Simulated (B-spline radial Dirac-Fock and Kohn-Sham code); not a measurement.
## Magnetic form factor of the 5d shell of Rn⁹⁺

System: Rn⁹⁺ in the configuration 1s2 2s2 2p6 3s2 3p6 3d10 4s2 4p6 4d10 4f14 5s2 5p6 5d9.

Level of theory: relativistic Hartree-Fock (Dirac-Fock) wave functions, averaged over the configuration; an atomic code on a B-spline grid. ⟨j_K⟩ is the integral of the 5d radial density with the spherical Bessel function j_K(4πsr), s = sin θ/λ.

```
s (Å⁻¹)     ⟨j0⟩     ⟨j2⟩     ⟨j4⟩
      0   1.0000   0.0000   0.0000
   0.05   0.9786   0.0085   0.0000
    0.1   0.9170   0.0327   0.0004
   0.15   0.8217   0.0687   0.0019
    0.2   0.7029   0.1111   0.0056
   0.25   0.5718   0.1538   0.0122
    0.3   0.4399   0.1914   0.0223
   0.35   0.3164   0.2195   0.0357
    0.4   0.2086   0.2358   0.0515
   0.45   0.1205   0.2396   0.0687
    0.5   0.0534   0.2318   0.0857
    0.6  -0.0223   0.1905   0.1138
    0.7  -0.0396   0.1326   0.1278
    0.8  -0.0256   0.0766   0.1261
    0.9  -0.0015   0.0334   0.1115
      1   0.0200   0.0060   0.0896
    1.1   0.0337  -0.0072   0.0655
    1.2   0.0390  -0.0101   0.0431
    1.4   0.0323  -0.0005   0.0114
    1.6   0.0174   0.0121  -0.0019
```

Radial moments of the shell: ⟨r²⟩ = 1.171, ⟨r⁴⟩ = 2.031, ⟨r⁶⟩ = 4.900 in powers of bohr.

Values without a named source are computed, but for edge energies of neutral atoms, which are taken from tables.
